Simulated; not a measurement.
Reactions of `FC=C(Cl)BS`.

Gas-phase electronic energies from the program, PBE0-D4/def2-TZVP geometries. CCSD(T)/CBS adds triple-zeta CCSD(T) − MP2 to the extrapolated MP2 energy (def2 sets, frozen cores). This one scheme is used for every species. Double bonds are as drawn, so ΔE can hold a change between cis and trans. Functionals use def2-TZVPP. One conformer a species, not always the lowest.

```
                                                 reaction  B2PLYP (eV)  HF/CBS(def2) (eV)  CCSD(T)/CBS(def2) (eV)
                `F/C=C(\Cl)BS` + H₂O → `OBS` + `F/C=C/Cl`        -0.83              -1.00                   -0.73
`F/C=C(\Cl)BS` + `CC[SiH3]` → `[SiH3]CBS` + `C/C(Cl)=C/F`        -0.02              -0.05                   -0.05
              `F/C=C(\Cl)BS` + H–F → `F/C=C(\F)Cl` + `BS`         1.36               1.20                    1.50
  `F/C=C(\Cl)BS` + `C[SiH2]N` → `N[SiH2]CBS` + `F/C=C/Cl`         0.26               0.24                    0.21
    `F/C=C(\Cl)BS` + `C[SiH3]` → `C[SiH2]BS` + `F/C=C/Cl`         0.62               0.60                    0.57
```

Largest T1 diagnostic: 0.015, for `BS`.

Wall times of runs on species here (2 to 13 atoms): PBE0-D4/def2-TZVPP single point (14 runs), 0.15 to 4.9 s each; PBE0-D4/def2-TZVP vibrational analysis (11 runs), 0.8 s to 3.5 min each. They ran on 2 to 4 threads of various AMD EPYC and Arm Neoverse processors (where recorded). Some hosts were shared, and the program was a development build.
